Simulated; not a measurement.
Reactions of CH$_{6}$BNSi (`[SiH3]C1BN1`).

Calculated with an electronic-structure code (gas phase, PBE0-D4/def2-TZVP geometries, no zero-point term in ΔE). CBS: MP2 limit from def2 TZ/QZ plus the TZ coupled-cluster correction, frozen cores. This one scheme is used for every species, atoms too. DFT in def2-TZVPP. No spin–orbit coupling; open shells (•) take unrestricted orbitals. Spin–orbit coupling would lower the free atoms: a little for B, C, Si. Bonds to As are less sure, by a few kJ/mol each and by 10 to 20 or more in all where they break to atoms, as the def2 sets lack core-valence functions. Scalar relativity is left out up to krypton. Each species was taken in one conformer, which may not be the lowest. Close contacts that the SMILES don't draw, and that count in the energies: Si···N 2.39 Å in `B1NC[SiH2]1`.

```csv
reaction,CCSD(T)/CBS(def2) (eV)
`[SiH3]C1BN1` → `B1NC[SiH2]1`,?
`[SiH3]C1BN1` + `C1[SiH2][AsH]1` → `[SiH3][As]1C[SiH2]1` + `B1CN1`,-0.48
`[SiH3]C1BN1` → `B1CN[SiH2]1`,0.16
`[SiH3]C1BN1` → `B[SiH2]C=N`,0.97
`[SiH3]C1BN1` → `NB1C[SiH2]1`,?
`[SiH3]C1BN1` → `C=NB[SiH3]`,?
`[SiH3]C1BN1` → `B1CN1` + `[SiH2]`,2.40
`[SiH3]C1BN1` → `BN1C[SiH2]1`,-0.68
`[SiH3]C1BN1` → B• + C• + 6 H• + N• + Si•,36.04
`[SiH3]C1BN1` + `C=C=C[SiH3]` → `C=C=C[SiH2][SiH3]` + `B1CN1`,-0.06
```

Task: Fill in the missing values. (Estimate.)

Result: Computed: `[SiH3]C1BN1` → `B1NC[SiH2]1`: -0.94 eV; `[SiH3]C1BN1` → `NB1C[SiH2]1`: -0.83 eV; `[SiH3]C1BN1` → `C=NB[SiH3]`: -0.55 eV.

Largest T1 diagnostic: 0.017, for `C=NB[SiH3]`.

Wall-clock times of runs on species here (3 to 13 atoms): PBE0-D4/def2-TZVPP single point (13 runs), 0.25 to 4.7 s each; PBE0-D4/def2-TZVP relaxation (13 runs), 1.3 to 93 s each; CCSD(T)/def2-TZVPP single point (13 runs), 0.35 s to 3.4 min each; PBE0-D4/def2-TZVP vibrational analysis (12 runs), 0.9 s to 3.7 min each. They ran on 2 to 4 threads of various AMD EPYC, Arm Neoverse and Intel Xeon processors (where recorded). Some hosts were shared with other jobs. The program was a development build.
